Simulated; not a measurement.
Calculated with an electronic-structure code (gas phase, PBE0-D4/def2-TZVP geometries, no zero-point term in ΔE). CCSD(T)/CBS is the MP2 limit (def2-TZVPP, def2-QZVPP) plus CCSD(T) − MP2 in def2-TZVPP, frozen cores. DFT in def2-TZVPP. Each species was taken in one conformer, which may not be the lowest.

Consider the substitution at a C–Si bond: `BC[SiH]1CC1` + `OC(F)F` → `BCOC(F)F` + `C1C[SiH2]1`.

Question: Is it downhill or uphill in electronic energy at CCSD(T)/CBS, and by how much? (An estimate is asked.)

Answer: Computed: Uphill: ΔE = +120.9 kJ/mol.

Question: What do these levels give: BLYP-D4, r2SCAN-D4, ωB97M-V, BLYP, PBE0, r2SCANh, BHLYP, LC-ωPBE, MP2/def2-SVP, CCSD/def2-SVP, CCSD/def2-TZVPP, SCS-MP2/def2-QZVPP? (Estimate.)

Answer: The calculation gave: BLYP-D4 113.4, r2SCAN-D4 124.8, ωB97M-V 118.7, BLYP 106.1, PBE0 122.8, r2SCANh 123.7, BHLYP 102.8, LC-ωPBE 118.0, MP2/def2-SVP 117.0, CCSD/def2-SVP 101.8, CCSD/def2-TZVPP 113.0, SCS-MP2/def2-QZVPP 117.9 kJ/mol.

Largest T1 diagnostic among the species: 0.012.

In def2-TZVPP, CCSD(T) changes the Hartree–Fock value by +31.9 kJ/mol (the triples alone add +5.2 kJ/mol) and MP2 changes it by +42.8 kJ/mol. The D4 term adds +6.1 kJ/mol with B3LYP and +3.4 kJ/mol with PBE0; it sums over pairs of atoms, weighted by their polarisabilities, and B3LYP, whose exchange is more repulsive, gets the larger term. From BLYP to BHLYP (50 % exact exchange), in def2-TZVPP and without D4, ΔE moves by −3.3 kJ/mol.

B3LYP here is the variant with VWN-RPA as its local correlation; programs differ in this.

Wall-clock times of runs on species here (6 to 14 atoms): BLYP-D4/def2-TZVPP single point (4 runs), 1.3 to 3.2 s each; CCSD(T)/def2-SVP single point (4 runs), 1.4 to 7.5 s each; MP2/def2-QZVPP single point (4 runs), 7.5 to 29 s each; PBE0-D4/def2-TZVP vibrational analysis (4 runs), 39 s to 4.2 min each. They ran on 2 to 4 threads of various AMD EPYC, Arm Neoverse and Intel Xeon processors (where recorded). Some hosts were shared, so the times are rough. The program was a development build.
